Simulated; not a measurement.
Bi VI, 78 electrons, occupied as [Kr] 4d10 4f14 5s2 5p5 5d10 6s1 (not the ground configuration).

Method: scalar-relativistic Kohn-Sham, r2SCAN, spin-polarised, spherical densities, finite nucleus; open shells are filled with parallel spins first (spin-orbit coupling, left out, can overturn this in heavy ions); meta-GGA in the generalised Kohn-Sham scheme; Fermi nuclear charge, rms radius 5.5211 fm; computed with a radial shooting solver on a logarithmic mesh with Libxc functionals.

Energy parts (hartree):
total: -21518.0017
kinetic: 24390.8814
electron-nucleus: -53594.6054
Hartree: 8078.6909
exchange-correlation: -392.9686

Orbitals (lengths in bohr, moments of r in powers of bohr):
1s up: occ. 1; eigenvalue (hartree) -3336.585; <1/r> 103.2; <r^2> 0.0003464; <r> 0.01580
1s down: occ. 1; eigenvalue (hartree) -3336.573; <1/r> 103.2; <r^2> 0.0003464; <r> 0.01580
2s up: occ. 1; eigenvalue (hartree) -602.5762; <1/r> 24.27; <r^2> 0.005244; <r> 0.06647
2s down: occ. 1; eigenvalue (hartree) -602.5732; <1/r> 24.27; <r^2> 0.005244; <r> 0.06647
2p up: occ. 3; eigenvalue (hartree) -515.8509; <1/r> 21.22; <r^2> 0.004487; <r> 0.06055
2p down: occ. 3; eigenvalue (hartree) -515.8439; <1/r> 21.22; <r^2> 0.004487; <r> 0.06055
3s up: occ. 1; eigenvalue (hartree) -147.6803; <1/r> 9.005; <r^2> 0.03364; <r> 0.1715
3s down: occ. 1; eigenvalue (hartree) -147.6761; <1/r> 9.004; <r^2> 0.03364; <r> 0.1715
3p up: occ. 3; eigenvalue (hartree) -122.7974; <1/r> 8.119; <r^2> 0.03498; <r> 0.1736
3p down: occ. 3; eigenvalue (hartree) -122.7918; <1/r> 8.118; <r^2> 0.03498; <r> 0.1736
3d up: occ. 5; eigenvalue (hartree) -97.71483; <1/r> 7.602; <r^2> 0.02903; <r> 0.1575
3d down: occ. 5; eigenvalue (hartree) -97.70852; <1/r> 7.602; <r^2> 0.02903; <r> 0.1575
4s up: occ. 1; eigenvalue (hartree) -35.96345; <1/r> 3.876; <r^2> 0.1602; <r> 0.3769
4s down: occ. 1; eigenvalue (hartree) -35.95106; <1/r> 3.875; <r^2> 0.1602; <r> 0.3769
4p up: occ. 3; eigenvalue (hartree) -27.77436; <1/r> 3.483; <r^2> 0.1836; <r> 0.4021
4p down: occ. 3; eigenvalue (hartree) -27.76231; <1/r> 3.482; <r^2> 0.1835; <r> 0.4020
4d up: occ. 5; eigenvalue (hartree) -18.35511; <1/r> 3.132; <r^2> 0.2055; <r> 0.4222
4d down: occ. 5; eigenvalue (hartree) -18.34126; <1/r> 3.133; <r^2> 0.2053; <r> 0.4220
5s up: occ. 1; eigenvalue (hartree) -8.19260; <1/r> 1.646; <r^2> 0.7690; <r> 0.8291
5s down: occ. 1; eigenvalue (hartree) -8.12839; <1/r> 1.646; <r^2> 0.7694; <r> 0.8293
4f up: occ. 7; eigenvalue (hartree) -8.00218; <1/r> 2.746; <r^2> 0.2313; <r> 0.4404
4f down: occ. 7; eigenvalue (hartree) -7.98551; <1/r> 2.749; <r^2> 0.2305; <r> 0.4398
5p up: occ. 3; eigenvalue (hartree) -5.86744; <1/r> 1.422; <r^2> 0.9903; <r> 0.9385
5p down: occ. 2; eigenvalue (hartree) -5.80711; <1/r> 1.421; <r^2> 0.9898; <r> 0.9386
5d up: occ. 5; eigenvalue (hartree) -3.19796; <1/r> 1.118; <r^2> 1.554; <r> 1.167
5d down: occ. 5; eigenvalue (hartree) -3.14066; <1/r> 1.120; <r^2> 1.542; <r> 1.163
6s up: occ. 1; eigenvalue (hartree) -2.40059; <1/r> 0.7022; <r^2> 3.805; <r> 1.850
6s down: occ. 0; eigenvalue (hartree) -2.31218; <1/r> 0.7025; <r^2> 3.834; <r> 1.856

The highest occupied level is 6s up at -65.323 eV. Spin moment in Bohr magnetons: 2. Summed over all electrons, <r^2> = 33.09 bohr^2, which gives a Langevin (diamagnetic) susceptibility term of -26.2 x 10^-6 cm^3/mol. The density falls to 0.001 e/bohr^3 at r = 3.06 bohr. The spin density at the nucleus is 505.1 e/bohr^3 (1s -2.8, 2s 3.1, 3s 4.4, 4s 5.3, 5s -0.4, 6s 495.5). The electron density at the nucleus is 3.212e+06 e/bohr^3 (large components only).

Run time: the calculation behind this took 0.33 s of wall time on one thread (processor not recorded).
